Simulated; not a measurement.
# Four-centre ligand exchange

Start structure (C2H11NSi, closed shell), relaxed at PBE0-D4/def2-TZVP:

```
15
angstrom
Si -1.4759 -1.1097 0.3903
C 0.0601 -1.3899 1.4167
H -1.8021 0.3355 0.2494
H -1.3719 -1.7225 -0.9602
H -2.6445 -1.7451 1.0695
H 1.4556 0.3069 -1.8911
N 0.6637 0.6090 -1.3382
C 0.9680 1.8362 -0.6221
H 0.2384 -2.4585 1.5578
H -0.0436 -0.9323 2.4033
H 0.9219 -0.9527 0.9115
H -0.1065 0.7492 -1.9793
H 1.2370 2.6920 -1.2564
H 1.7962 1.6583 0.0678
H 0.1038 2.1234 -0.0188
```

The step: CH₆Si ([CH3][SiH3]) + CH₅N ([CH3][NH2]) → CH₇NSi ([CH3][NH][SiH3]) + CH₄; bonds formed: Si1–N7, C2–H6; bonds broken: Si1–C2, H6–N7. Program: an electronic-structure code. Basis: def2-TZVPP and def2-QZVPP. Cores are frozen in the correlated methods. Extrapolation: Hartree–Fock as exp(−7.88 √X), correlation as X^−2.97. Energies below are by CCSD(T) at an estimated basis limit (MP2 extrapolated from triple and quadruple zeta, plus CCSD(T) − MP2 in triple zeta).

Problem. What are the electronic barrier and the energy of the step, from the start structure to the end structure? (To be estimated.)

Solution. The calculation gives: Barrier 212.0 kJ/mol; step energy -44.4 kJ/mol (downhill); reverse barrier, their difference, 256.4 kJ/mol. Barrier and step energy count from the start structure, the reverse barrier from the end structure.

The saddle point: One imaginary mode of 1123i cm⁻¹.
```json
{"pair": "Si1–N7", "start (Å)": "3.24", "saddle (Å)": "1.87", "end (Å)": "1.72"}
{"pair": "C2–H6", "start (Å)": "3.97", "saddle (Å)": "1.57", "end (Å)": "1.09"}
{"pair": "Si1–C2", "start (Å)": "1.87", "saddle (Å)": "2.38", "end (Å)": "4.26"}
{"pair": "H6–N7", "start (Å)": "1.01", "saddle (Å)": "1.17", "end (Å)": "2.70"}
```

Zero-point energy (harmonic, PBE0-D4): ZPE is 331.9 kJ/mol at the start and 322.1 kJ/mol at the saddle, so the barrier goes from 212.0 to 202.2 kJ/mol.

The T1 diagnostic stays at or below 0.011.

Labels in which every atom is bracketed show which atoms are joined, not bond orders.

For scale, one of the runs: CCSD(T)/def2-TZVPP, 289 basis functions, launched by `dft run in.yaml --threads 8 --pin off --events-out ev --progress --plain --max-ram 19148MiB`. Time: 99 s of wall clock on 8 CPU threads of an Arm Neoverse V2; the host was shared. Peak host memory: 9 GiB.
